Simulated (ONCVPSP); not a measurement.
Ce: ONCV pseudisation with PBE, scalar-relativistic reference atom.

Ce, optimised norm-conserving Vanderbilt (ONCV), made with ONCVPSP 4.0.1 (PBE, scalar-relativistic). Core [Xe], reference 4f1 5d1 6s2. Waves: 6s: rc 3.25 bohr, ncon 4, nbas 8, qcut 1.8 1/bohr, 3 projectors, debl 2.6 Ha; p scattering state at 0.31 Ha: rc 3.55 bohr, ncon 5, nbas 9, qcut 2.7 1/bohr, 2 projectors, debl 1 Ha; 5d: rc 4.00 bohr, ncon 4, nbas 9, qcut 4.3 1/bohr, 1 projector; 4f: rc 1.55 bohr, ncon 4, nbas 8, qcut 10.6 1/bohr, local. Local part: the f channel. Core correction: Teter function, fcfact 4, rcfact 1.25.

In the p channel the program set the typed energies aside and used 0.050, 1.050 Ha.

All-electron outer shells of the reference configuration (PBE, scalar-relativistic, ld1.x):

```json
{"shell": "5p", "level (eV)": "-23.22", "outermost node (bohr)": "0.81", "outermost maximum (bohr)": "1.55"}
{"shell": "4f", "level (eV)": "-5.38", "outermost node (bohr)": "–", "outermost maximum (bohr)": "0.71"}
{"shell": "6s", "level (eV)": "-3.74", "outermost node (bohr)": "1.82", "outermost maximum (bohr)": "3.72"}
{"shell": "5d", "level (eV)": "-3.06", "outermost node (bohr)": "0.92", "outermost maximum (bohr)": "2.15"}
```

Calculated quality:

```
Cutoffs needed             : 49 Ha and 54 Ha (the cutoffs (Ha) at which the residual kinetic energy of the hardest occupied pseudo-wave falls to 1 and 0.1 mHa per electron)
Ghost test                 : ghosts flagged at negative energy: s at -220.1 eV, p at -22.8 eV, p at -11.7 eV (a further GHOST(-) flag falls on a real empty level of the atom); GHOST(+) flagged for d at 51.4 eV, s at 61.6 eV; a true bound ghost makes a file unfit for plane-wave use
Configuration tests        : 1 of 4 tests not solved or not reliable
rms error of d²Exc/dni dnj : 48.25 mHa without and 39.72 mHa with the model core
```

Generation and tests took about 11 s on one core of a shared server CPU.
